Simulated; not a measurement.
Reaction (formal exchange of groups at the Si–N bond): `N[Si](O)(Cl)Br` + CH₄ → `C[Si](O)(Cl)Br` + NH₃

Isolated molecules relaxed with PBE0-D4/def2-TZVP; ΔE leaves out vibrations. CCSD(T)/CBS adds triple-zeta CCSD(T) − MP2 to the extrapolated MP2 energy (def2 sets, frozen cores). This one scheme is used for every species. DFT in def2-TZVPP. For Br outer-core shells are correlated without core-valence functions, which leaves a few kJ/mol of doubt a bond. Scalar relativity is left out up to krypton. One conformer a species, not always the lowest.

```tsv
level	ΔE (kcal/mol)	difference from CCSD(T)/CBS
PBE-D4	12.0	-1.3
B97M-V	13.8	0.5
r2SCAN0-D4	13.8	0.5
ωB97X-V	13.4	0.1
PBE	12.1	-1.2
PBE0	12.7	-0.6
r2SCANh	13.7	0.4
LC-ωPBE	13.4	0.1
MP2/def2-SVP	14.0	0.7
CCSD/def2-SVP	13.8	0.5
CCSD(T)/def2-SVP	13.6	0.3
HF/def2-QZVPP	15.7	2.4
MP2/def2-QZVPP	13.6	0.3
SCS-MP2/def2-QZVPP	13.9	0.6
MP2/CBS(def2)	13.5	0.2
CCSD/CBS(def2)	13.5	0.2
CCSD(T)/CBS	13.3	0
```

Largest T1 diagnostic among the species: 0.009.

In def2-TZVPP, CCSD(T) changes the Hartree–Fock value by −2.3 kcal/mol (the triples alone add −0.3 kcal/mol) and MP2 changes it by −2.0 kcal/mol. From BLYP to BHLYP (50 % exact exchange), in def2-TZVPP and without D4, ΔE moves by +1.4 kcal/mol. Leaving LDA and LC-ωPBE aside and taking each functional with its dispersion term where it has one, the values, not all of them listed here, spread over 2.7 kcal/mol, from PBE-D4 to BHLYP-D4. LDA lies +0.9 kcal/mol from PBE without D4.

CCSD(T)/CBS has its own doubt, a few kJ/mol and more with outer-core shells, so smaller differences from it don't rank the levels.

Wall times of runs on species here (4 to 9 atoms): LC-wPBE/def2-TZVPP single point, 0.75 s on 2 threads; PBE0-D4/def2-TZVPP single point (4 runs), 0.25 to 7 s each on 2 to 4 threads; wB97X-V/def2-TZVPP single point (4 runs), 0.75 to 17 s each on 2 to 4 threads; PBE0-D4/def2-TZVP vibrational analysis (4 runs), 1.7 s to 5.1 min each on 2 to 4 threads, plus one NVIDIA H100 GPU for one of the runs. They ran on AMD EPYC 7R13 or Arm Neoverse N1 (where recorded). Some hosts and some GPUs were shared, and the program was a development build.
